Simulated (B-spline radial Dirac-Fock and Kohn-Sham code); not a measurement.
**Radiative decay of the M4 hole in No²⁺**

System: No²⁺ in the configuration [Rn] 5f14, inside a Watson sphere of charge -2 and radius 2.4 Å (a model of the Madelung potential; inside it an electron's potential energy is raised by 12.0 eV).

The run's input, task.json:

```json
{"items": [{
  "Z": 102,
  "q": 2,
  "cfg": [[1, 0, 2], [2, 0, 2], [2, 1, 6], [3, 0, 2], [3, 1, 6], [3, 2, 10], [4, 0, 2], [4, 1, 6], [4, 2, 10], [4, 3, 14], [5, 0, 2], [5, 1, 6], [5, 2, 10], [5, 3, 14], [6, 0, 2], [6, 1, 6]],
  "A": 259,
  "rrms": 5.8989,
  "watson": [-2, 2.4],
  "do": ["binding", "quiet", "decay"],
  "holes": ["K", "L1", "L2", "L3", "M1", "M2", "M3", "M4", "M5", "N1", "N2", "N3", "N4", "N5", "N6", "N7"]
}]}
```

Run with: `python xray_run.py task.json out`

The computed values come from a radial atomic solver: independent-particle radiative and Coulomb Auger rates from relativistic LDA hole-state orbitals, with Dirac-Fock energies.

```csv
line,multipole,energy (eV),width (meV),share (%)
Mζ2,E1,3135.5,14.3,3.91
M4-N3,E1,3557.0,1.07,0.291
Mβ,E1,4384.9,310,84.7
M4-O2,E1,4624.8,3.56,0.972
M4-O3,E1,4733.5,0.268,0.0731
M4-P2,E1,4990.8,0.592,0.162
M4-O6,E1,5024.3,36.2,9.89
```

The listed lines hold 99.9 % of the radiative rate. The radiative width is 0.366 eV in the length form and 0.369 eV in the velocity form; the two differ because the transition energies are not eigenvalue differences of the potential that gave the orbitals.
